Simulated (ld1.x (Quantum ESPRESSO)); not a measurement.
Zr (Z = 40): PAW pseudisation with PBE, fully relativistic reference atom.

```json
{
 "Element": "zirconium (Zr)",
 "Generator": "ld1.x (Quantum ESPRESSO) 7.5",
 "Type": "PAW",
 "Functional": "PBE",
 "Relativity": "fully relativistic",
 "Frozen core": "[Ar] 3d10",
 "Valence charge": "12",
 "Reference configuration": "4s2 4p6 4d3 5s1 5p0",
 "Partial waves": "4s (bound): rcut 1.60, rcutus 1.65 bohr; 5s (bound): rcut 1.60, rcutus 1.65 bohr; 4p (bound): rcut 1.90, rcutus 2.30 bohr; 5p (bound, empty): rcut 1.90, rcutus 2.30 bohr; 4d (bound): rcut 0.45, rcutus 0.55 bohr; 4d channel at 4.8 Ry: rcut 0.45, rcutus 0.55 bohr",
 "Local potential": "all-electron potential smoothed inside 1.40 bohr (lloc = -1)",
 "Core correction": "a·sin(br)/r model core, default radius (ld1.x builds one for every PAW set, though the input has nlcc=.false.)",
 "Augmentation charge": "BESSEL, radius 0.45 bohr"
}
```

Open shells are filled in proportion to 2j + 1 (rel_dist='average').

All-electron outer shells of the reference configuration (PBE, scalar-relativistic, ld1.x):

```tsv
shell	level (eV)	outermost node (bohr)	outermost maximum (bohr)
3p	-315.44	0.18	0.40
3d	-172.48	–	0.35
4s	-52.42	0.55	1.08
4p	-30.51	0.56	1.19
5s	-3.84	1.48	3.23
4d	-2.33	0.58	1.65
5p	-1.18	1.72	4.42
```

Q: Is a potential produced?

A: No. ld1.x (Quantum ESPRESSO) 7.5 stopped with "new_paw_hamiltonian: negative rho": the pseudo-density turned negative during the self-consistent test, most likely because a state had been found with a wrong node count and its wave set to zero before. The 4d radius of 0.55 bohr lies inside the outermost node of the all-electron wave at 0.58 bohr. Before that it printed "Warning: n=3, l=2 expected 0 nodes, found 1".

Time and hardware: the calculation behind this lasted 0.78 s of wall time on one thread (processor not recorded).
